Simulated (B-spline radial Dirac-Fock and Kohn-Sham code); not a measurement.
Internal conversion coefficients of Th at 1300 keV

Z = 90 (thorium), transition energy 1300 keV. Level of theory: a Dirac-Hartree-Slater potential of the neutral atom with a Latter tail (no hole, which puts coefficients of high multipoles low close above an edge), finite nucleus with surface currents; a radial B-spline solver. Subshells that would emit electrons below 1 keV are left out, and so is internal pair formation.

```
subshell  electron energy (keV)        E5        M2        M3        M4        M5
       K                1190.35    0.0316    0.0308    0.0518    0.0823     0.128
      L1                1279.53   0.00726   0.00545    0.0100    0.0176    0.0303
      L2                1280.31   0.00676  0.000752   0.00181   0.00400   0.00838
      L3                1283.70  0.000637  5.30e-05  0.000295   0.00121   0.00397
      M1                1294.82   0.00183   0.00131   0.00244   0.00435   0.00765
      M2                1295.17   0.00187  0.000202  0.000492   0.00110   0.00232
      M3                1295.95  0.000186  1.51e-05  8.62e-05  0.000358   0.00119
      M4                1296.51  9.52e-06  1.79e-07  1.32e-06  6.55e-06  2.56e-05
      M5                1296.67  1.50e-06  5.95e-08  1.40e-07  8.66e-07  5.35e-06
      N1                1298.67  0.000504  0.000355  0.000666   0.00119   0.00211
      N2                1298.83  0.000510  5.49e-05  0.000134  0.000299  0.000634
      N3                1299.03  5.06e-05  4.07e-06  2.35e-05  9.81e-05  0.000328
      N4                1299.29  2.93e-06  5.48e-08  4.04e-07  2.02e-06  7.91e-06
      N5                1299.32  4.58e-07  1.80e-08  4.26e-08  2.66e-07  1.65e-06
      N6                1299.66  6.92e-10  1.56e-11  5.95e-11  5.07e-10  3.83e-09
      N7                1299.67  3.72e-10  3.45e-11  5.69e-11  1.11e-10  4.26e-10
   total                           0.0515    0.0392    0.0680     0.113     0.186
```

Problem. For a pure M4 transition, what fraction of decays emits a photon?

Solution. 1/(1 + α) = 0.898 with the total α = 0.113; the total includes the outer subshells that are not listed, and pair formation is not counted.

Values without a named source are computed, but for edge energies of neutral atoms, which are taken from tables.
